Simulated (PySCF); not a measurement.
Job file and geometry (Å, from GFN2-xTB) of an NMR shielding run on SMILES CC(=S)[S][Ge@H]([CH3])[CH](Cl)Cl, C$_{4}$H$_{8}$Cl$_{2}$GeS$_{2}$, GIAO PBE0/pcSseg-1 NMR shielding, non-relativistic, gas phase in PySCF; density fitting, a coarse starting grid and PySCF grid level 2 are the driver's defaults:

```
$ OMP_NUM_THREADS=1 python probes_run.py task.json out

{"job": {"kind": "nmr", "xc": "PBE0", "basis": "pcSseg-1"}, "charge": 0, "multiplicity": 1}
C      3.407680    -0.059692    -0.600458
C      2.036864    -0.002513    -0.030809
S      1.718642    -0.379372     1.530838
S      0.791130     0.509283    -1.115784
Ge    -0.911273     0.428576     0.401903
C     -1.480593    -1.404488     0.897070
C     -2.435671     1.210053    -0.674690
Cl    -3.774524     1.344533     0.475282
Cl    -2.864782     0.115863    -1.991509
H      3.773672     0.954578    -0.765745
H      3.402849    -0.565554    -1.564828
H      4.079359    -0.569977     0.085024
H     -0.668242     1.459357     1.489791
H     -0.639457    -2.090193     0.919341
H     -1.940610    -1.383496     1.879914
H     -2.207391    -1.749868     0.167111
H     -2.294651     2.194939    -1.112360
```

**Question.** Write the output of this run.

**Answer.** 
```
coarse grid: 73176 points
cycle   1  E = -3949.5840326590  dE =  3.174e-01  |g| = 9.953e-01  |ddm| = 4.130e+00
cycle   2  E = -3949.4386287089  dE =  1.454e-01  |g| = 1.237e+00  |ddm| = 1.690e+00
cycle   3  E = -3949.6808949182  dE = -2.423e-01  |g| = 2.657e-01  |ddm| = 1.328e+00
cycle   4  E = -3949.6986129988  dE = -1.772e-02  |g| = 1.042e-01  |ddm| = 4.333e-01
cycle   5  E = -3949.7011867289  dE = -2.574e-03  |g| = 2.687e-02  |ddm| = 1.453e-01
cycle   6  E = -3949.7013750516  dE = -1.883e-04  |g| = 6.775e-03  |ddm| = 3.267e-02
cycle   7  E = -3949.7013846906  dE = -9.639e-06  |g| = 2.127e-03  |ddm| = 8.461e-03
final grid: 147832 points
cycle   8  E = -3949.7014266495  dE =  8.767e-07  |g| = 2.853e-03  |ddm| = 6.553e-03
cycle   9  E = -3949.7014236144  dE =  3.035e-06  |g| = 4.479e-03  |ddm| = 8.399e-03
cycle  10  E = -3949.7014287600  dE = -5.146e-06  |g| = 4.223e-04  |ddm| = 5.012e-03
cycle  11  E = -3949.7014288097  dE = -4.964e-08  |g| = 9.494e-05  |ddm| = 5.947e-04
cycle  12  E = -3949.7014288111  dE = -1.397e-09  |g| = 1.560e-05  |ddm| = 8.859e-05
cycle  13  E = -3949.7014288112  dE = -7.640e-11  |g| = 7.048e-06  |ddm| = 3.044e-05
converged SCF energy = -3949.7014288112

GIAO shielding tensors (ppm)
atom      isotropic    diamagn.    paramagn.     s11        s22        s33       span
  0 C      144.153     245.238    -101.085    121.834    123.189    187.436     65.602
  1 C      -74.926     263.547    -338.473   -229.384   -127.060    131.666    361.050
  2 S     -281.914    1059.300   -1341.215   -950.330   -263.208    367.796   1318.126
  3 S      217.046    1059.242    -842.196   -153.685    183.892    620.931    774.616
  4 Ge    1405.987    2752.811   -1346.824   1246.189   1398.317   1573.455    327.266
  5 C      186.254     248.961     -62.707    174.558    185.216    198.987     24.429
  6 C      112.503     250.145    -137.642     72.770    129.787    134.953     62.183
  7 Cl     747.517    1145.110    -397.593    460.999    758.183   1023.370    562.372
  8 Cl     738.946    1146.115    -407.169    462.649    739.238   1014.950    552.301
  9 H       28.488      26.724       1.764     25.025     27.337     33.101      8.076
 10 H       28.510      27.744       0.765     24.531     28.198     32.800      8.269
 11 H       28.541      27.573       0.968     24.293     28.005     33.324      9.031
 12 H       26.030      28.254      -2.223     18.426     22.480     37.185     18.759
 13 H       30.620      30.083       0.538     24.214     29.771     37.876     13.662
 14 H       30.595      27.703       2.892     25.674     27.434     38.676     13.002
 15 H       30.334      28.205       2.128     23.926     29.719     37.355     13.429
 16 H       25.971      29.586      -3.615     22.172     25.374     30.368      8.197
```

Relativistic effects, spin–orbit coupling among them, are left out; they matter for Ge and for the light atoms bonded to it.

Size and cost of the density-fitted run: 245 basis functions, 2.5 min wall time on 1 thread of an Arm Neoverse N1, shared host; peak memory 1.1 GiB.
